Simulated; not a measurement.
All-electron atom: Ag in [Kr] 4d10 5s1 (the NIST ground configuration). All-electron calculation, Dirac Kohn-Sham, BP86, spin-unpolarised, spherical densities, point nucleus. Program: a radial shooting solver on a logarithmic mesh with Libxc functionals.

Normalised radial functions P(r) = r R(r) (large component), r in bohr:

```
   r/bohr * 3d5/2, o 4s1/2 (the largest magnitude, 1.72, reaches the edge; | marks zero, & curves that meet)
 0.002579                             * o
 0.002979                             * o
  0.00344                             * o
 0.003973                             * o
 0.004625                             *  o
 0.005342                             *  o
 0.006169                             *  o
 0.007124                             *  o
 0.008294                             *   o
 0.009579                             *   o
  0.01106                             *   o
  0.01278                             *   o
  0.01487                             *   o
  0.01718                             *   o
  0.01984                             *   o
  0.02291                             *   o
  0.02667                             |* o
   0.0308                             |*o
  0.03557                             |&
  0.04108                             o *
  0.04782                           o | *
  0.05523                         o   |  *
  0.06379                        o    |   *
  0.07367                       o     |     *
  0.08576                      o      |       *
  0.09904                      o      |         *
   0.1144                       o     |            *
   0.1321                         o   |               *
   0.1538                             o                  *
   0.1776                             |  o                  *
   0.2051                             |      o                 *
   0.2369                             |        o                *
   0.2758                             |          o               *
   0.3185                             |         o               *
   0.3678                             |     o                 *
   0.4248                             |o                   *
   0.4945                        o    |                *
   0.5711                  o          |            *
   0.6595             o               |        *
   0.7617          o                  |     *
   0.8867          o                  |  *
    1.024            o                | *
    1.183                o            |*
    1.366                    o        *
     1.59                       o     *
    1.836                          o  *
    2.121                           o *
    2.449                            o*
    2.851                             &
    3.293                             &
    3.803                             &
    4.392                             &
    5.113                             &
    5.905                             &
    6.819                             &
    7.876                             &
    9.169                             &
    10.59                             &
```

3d5/2: eigenvalue -355.92 eV, 0 radial nodes, <r> = 0.347 bohr, 90 % of the charge inside 0.549 bohr. 4s1/2: eigenvalue -95.162 eV, 3 radial nodes at r = 0.0391, 0.157, 0.438 bohr, <r> = 0.912 bohr, 90 % of the charge inside 1.33 bohr.

Time and hardware: the run behind this took 0.21 s on one thread (processor not recorded).
